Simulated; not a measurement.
**A relaxation, step by step**

C$_{2}$H$_{7}$BS, singlet, PBE0-D4/def2-TZVP. Settings:

```yaml
hamiltonian: {xc: pbe0, dispersion: d4}
relax: {f_tol: 0.005, max_steps: 200}
```

Start, a step off a saddle point along its unstable mode:

```
atom    x (Å)    y (Å)    z (Å)
  B1   0.0013   0.1575  -0.1740
  S2   0.5420  -1.7233   0.8826
  C3   1.0682   1.0589   0.0135
  H4   0.5483  -0.5890   1.5243
  C5  -1.4683  -0.0292  -0.6352
  H6   1.8413  -1.6387   0.5777
  H7   0.9606   2.0687  -0.3820
  H8   2.0340   0.8555   0.4688
  H9  -2.1476  -0.3374   0.1722
 H10  -1.5609  -0.7651  -1.4445
 H11  -1.8191   0.9418  -1.0036
```

```json
{"step": "1", "energy less the last (meV)": "371.0", "largest force component (eV/Å)": "1.474"}
{"step": "2", "energy less the last (meV)": "267.7", "largest force component (eV/Å)": "0.214"}
{"step": "3", "energy less the last (meV)": "228.2", "largest force component (eV/Å)": "0.761"}
{"step": "4", "energy less the last (meV)": "186.4", "largest force component (eV/Å)": "0.810"}
{"step": "5", "energy less the last (meV)": "103.1", "largest force component (eV/Å)": "0.327"}
{"step": "6", "energy less the last (meV)": "90.4", "largest force component (eV/Å)": "0.670"}
{"step": "7", "energy less the last (meV)": "70.7", "largest force component (eV/Å)": "0.247"}
{"step": "8", "energy less the last (meV)": "70.2", "largest force component (eV/Å)": "0.820"}
{"step": "9", "energy less the last (meV)": "40.2", "largest force component (eV/Å)": "0.631"}
{"step": "10", "energy less the last (meV)": "20.1", "largest force component (eV/Å)": "0.289"}
{"step": "11 (rejected trial)", "energy less the last (meV)": "29.5", "largest force component (eV/Å)": "0.389"}
{"step": "12", "energy less the last (meV)": "3.0", "largest force component (eV/Å)": "0.045"}
{"step": "13", "energy less the last (meV)": "0.7", "largest force component (eV/Å)": "0.028"}
{"step": "14 (rejected trial)", "energy less the last (meV)": "9.6", "largest force component (eV/Å)": "0.323"}
{"step": "15", "energy less the last (meV)": "0.1", "largest force component (eV/Å)": "0.033"}
{"step": "16", "energy less the last (meV)": "0.1", "largest force component (eV/Å)": "0.046"}
{"step": "17", "energy less the last (meV)": "0.0", "largest force component (eV/Å)": "0.004"}
```

Step 5, positions (Å) and forces (eV/Å):

```csv
atom,x,y,z,Fx,Fy,Fz
B1,-0.005,0.158,-0.133,-0.216,-0.215,-0.011
S2,0.526,-1.617,0.844,-0.003,0.327,0.140
C3,1.036,1.112,-0.076,0.070,0.137,0.006
H4,0.736,-1.073,2.066,-0.040,-0.196,-0.195
C5,-1.478,0.007,-0.675,0.265,0.068,0.093
H6,1.837,-1.648,0.557,0.009,0.015,0.003
H7,0.884,2.100,-0.509,0.019,-0.032,-0.029
H8,2.012,0.990,0.381,-0.002,-0.031,0.002
H9,-2.199,-0.239,0.111,-0.060,0.001,-0.007
H10,-1.571,-0.755,-1.455,-0.023,-0.020,-0.012
H11,-1.778,0.965,-1.111,-0.020,-0.053,0.009
```

Step 7, positions (Å) and forces (eV/Å):

```tsv
atom	x	y	z	Fx	Fy	Fz
B1	0.009	0.142	-0.111	0.069	0.088	0.078
S2	0.552	-1.575	0.776	0.226	-0.007	0.124
C3	1.041	1.120	-0.116	-0.033	-0.033	-0.018
H4	0.598	-1.296	2.105	-0.048	-0.030	-0.247
C5	-1.461	0.015	-0.646	-0.170	-0.013	-0.026
H6	1.893	-1.517	0.642	-0.158	0.025	0.065
H7	0.873	2.089	-0.583	0.028	-0.020	-0.021
H8	2.030	1.012	0.317	0.011	-0.008	0.010
H9	-2.202	-0.209	0.130	0.027	0.012	0.012
H10	-1.579	-0.751	-1.420	0.032	-0.005	0.015
H11	-1.754	0.969	-1.095	0.018	-0.009	0.008
```

Step 8, positions (Å) and forces (eV/Å):

```tsv
atom	x	y	z	Fx	Fy	Fz
B1	0.015	0.153	-0.106	-0.083	-0.059	-0.053
S2	0.598	-1.586	0.695	0.605	0.298	0.820
C3	1.058	1.120	-0.135	-0.022	-0.004	-0.125
H4	0.446	-1.413	2.064	0.071	-0.161	-0.820
C5	-1.473	0.018	-0.622	0.117	0.045	0.059
H6	1.953	-1.383	0.743	-0.684	-0.072	0.038
H7	0.911	2.073	-0.643	-0.012	-0.027	0.091
H8	2.051	1.008	0.291	-0.007	-0.027	-0.019
H9	-2.197	-0.202	0.171	0.026	0.020	-0.015
H10	-1.592	-0.758	-1.386	0.004	0.010	0.017
H11	-1.770	0.969	-1.074	-0.014	-0.024	0.007
```

Last step (17):

B1  (0.057, 0.155, -0.136)
S2  (0.745, -1.559, 0.578)
C3  (1.095, 1.123, -0.217)
H4  (0.156, -1.720, 1.786)
C5  (-1.452, 0.019, -0.560)
H6  (1.891, -1.107, 1.113)
H7  (0.922, 2.085, -0.695)
H8  (2.110, 1.003, 0.152)
H9  (-2.124, -0.141, 0.291)
H10  (-1.631, -0.800, -1.265)
H11  (-1.770, 0.943, -1.048)
(Å)

Hardware: 4 CPU threads of an Arm Neoverse V1, shared host. Wall time about 37 s.
